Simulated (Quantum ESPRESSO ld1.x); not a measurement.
Lr26+, 77 electrons, occupied as [Xe] 4f14 5d9 (the NIST ground configuration).

Calculated with ld1.x of Quantum ESPRESSO 7.5: Dirac Kohn-Sham, PW91, spin-unpolarised, spherical densities, point nucleus; open shells fill j = l - 1/2 first.

Energy parts (hartree):
| part | energy |
|---|---|
| total | -37534.92 |
| kinetic | 50000.99 |
| electron-nucleus | -98677.28 |
| Hartree | 11710.90 |
| exchange-correlation | -569.54 |

Orbitals (lengths in bohr, moments of r in powers of bohr; <r^-3> diverges for s and p1/2):
| orbital | occ. | eigenvalue (hartree) | <r^4> | <r^-3> | <r> | small-component weight |
|---|---|---|---|---|---|---|
| 1s1/2 | 2 | -5679.4220 | 1.034e-07 | - | 0.01138 | 1.68e-01 |
| 2s1/2 | 2 | -1129.7788 | 0.00001317 | - | 0.04689 | 4.06e-02 |
| 2p1/2 | 2 | -1093.0841 | 7.257e-06 | - | 0.03730 | 4.07e-02 |
| 2p3/2 | 4 | -841.4521 | 0.00001721 | 53700 | 0.04918 | 3.25e-02 |
| 3s1/2 | 2 | -313.6337 | 0.0004687 | - | 0.1230 | 1.41e-02 |
| 3p1/2 | 2 | -297.1679 | 0.0003896 | - | 0.1148 | 1.41e-02 |
| 3p3/2 | 4 | -237.4272 | 0.0007267 | 14030 | 0.1360 | 1.17e-02 |
| 3d3/2 | 4 | -212.9784 | 0.0004460 | 2524 | 0.1165 | 1.15e-02 |
| 3d5/2 | 6 | -201.8174 | 0.0005274 | 1802 | 0.1225 | 1.10e-02 |
| 4s1/2 | 2 | -102.8113 | 0.008929 | - | 0.2643 | 5.38e-03 |
| 4p1/2 | 2 | -95.1993 | 0.008837 | - | 0.2610 | 5.27e-03 |
| 4p3/2 | 4 | -78.6238 | 0.01518 | 3979 | 0.3004 | 4.35e-03 |
| 4d3/2 | 4 | -67.0574 | 0.01481 | 690.8 | 0.2928 | 4.13e-03 |
| 4d5/2 | 6 | -64.1633 | 0.01699 | 477.9 | 0.3038 | 3.92e-03 |
| 4f5/2 | 6 | -48.9897 | 0.01473 | 126.7 | 0.2839 | 3.59e-03 |
| 4f7/2 | 8 | -48.1622 | 0.01569 | 116.7 | 0.2890 | 3.50e-03 |
| 5s1/2 | 2 | -41.8418 | 0.1250 | - | 0.5202 | 2.03e-03 |
| 5p1/2 | 2 | -38.5724 | 0.1381 | - | 0.5308 | 1.94e-03 |
| 5p3/2 | 4 | -33.7153 | 0.2192 | 1192 | 0.5978 | 1.63e-03 |
| 5d3/2 | 4 | -28.8669 | 0.2708 | 193.8 | 0.6249 | 1.46e-03 |
| 5d5/2 | 5 | -28.0623 | 0.3020 | 134.5 | 0.6428 | 1.40e-03 |

The highest occupied level is 5d5/2 at -763.61 eV. For comparison, the ionisation energy in NIST's Atomic Spectra Database is 779 eV (theoretical). In exact Kohn-Sham theory the highest level is minus the ionisation energy, but local and semilocal functionals leave it too shallow, through self-interaction and a potential that decays too fast; potentials with the right tail come closer.

Beside tabulated values, note that spin-unpolarised runs miss the spin-polarisation part of the exchange energy of open shells.

The calculation behind this took 2.2 s of wall time on one thread (processor not recorded).
